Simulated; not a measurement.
Consider the hydrogenolysis of the Si–O bond: `BO[SiH](C)Br` + H₂ → `C[SiH2]Br` + `BO`.

Calculated with an electronic-structure code (gas phase, PBE0-D4/def2-TZVP geometries, no zero-point term in ΔE). CCSD(T)/CBS is the MP2 limit (def2-TZVPP, def2-QZVPP) plus CCSD(T) − MP2 in def2-TZVPP, frozen cores. This one scheme is used for every species. For Br outer-core shells are correlated without core-valence functions, which leaves a few kJ/mol of doubt a bond. Scalar relativity is left out up to krypton. Each species was taken in one conformer, which may not be the lowest.

`BO[SiH](C)Br`:

```xyz
11

B    -1.810    0.608   -1.267
O    -0.652    0.758   -0.593
Si    0.729   -0.074   -0.274
C     0.936   -0.217    1.555
Br    0.643   -2.103   -1.177
H    -2.586    1.521   -1.241
H    -2.037   -0.409   -1.862
H     1.836    0.648   -0.936
H     0.960    0.778    2.008
H     1.869   -0.731    1.793
H     0.110   -0.780    1.994
```

H₂:

Cartesian coordinates in Å:
```
H 0.354 -0.035 0.111
H -0.354 0.035 -0.111
```

`C[SiH2]Br`:

Z-matrix (Å, degrees):
```
C
Si 1 1.858
H 1 1.092 2 110.7
H 1 1.094 2 109.9 3 119.8
H 1 1.092 2 110.7 3 -120.4
Br 2 2.229 1 109.7 3 60.1
H 2 1.483 1 111.7 3 178.6
H 2 1.483 1 111.7 3 -58.3
```

`BO`:

Cartesian coordinates in Å:
```
B 0.144 -0.323 0.228
O 0.031 0.466 -0.858
H 0.890 -1.254 0.144
H -0.485 -0.087 1.225
H -0.580 1.198 -0.739
```

```tsv
species	HF/def2-TZVPP energy (Eh)
`BO[SiH](C)Br`	-3002.48163
H₂	-1.13290
`C[SiH2]Br`	-2902.21545
`BO`	-101.37292
```

Task: Work out ΔE.

Result: ΔE = (-2902.21545) + (-101.37292) − (-3002.48163) − (-1.13290) = 0.02616 Eh = +68.7 kJ/mol. CCSD(T)/CBS gives +79.1 kJ/mol.

Largest T1 diagnostic among the species: 0.014.

In def2-TZVPP, CCSD(T) changes the Hartree–Fock value by +6.9 kJ/mol (the triples alone add +2.5 kJ/mol) and MP2 changes it by +13.8 kJ/mol. The D4 term adds +12.2 kJ/mol with B3LYP and +6.8 kJ/mol with PBE0; it sums over pairs of atoms, weighted by their polarisabilities, and B3LYP, whose exchange is more repulsive, gets the larger term.

B3LYP here is the variant with VWN-RPA as its local correlation; programs differ in this.

Wall-clock times of runs on species here (2 to 11 atoms): PBE0-D4/def2-TZVPP single point (4 runs), 0.05 to 3 s each on 2 to 4 threads; PBE0-D4/def2-TZVP relaxation (4 runs), 0.15 to 33 s each on 2 to 4 threads; PBE0-D4/def2-TZVP vibrational analysis (3 runs), 0.15 to 42 s each on 2 threads; CCSD(T)/def2-TZVPP single point (4 runs), 0.1 s to 3 min each on 2 to 4 threads; MP2/def2-QZVPP single point (2 runs), 8 to 23 s each on 2 to 4 threads; CCSD(T)/def2-QZVPP single point (2 runs), 0.15 to 37 s each on 2 threads. The processor was Intel Xeon Platinum 8488C (where recorded). Some hosts were shared, so the times are rough. The program was a development build.
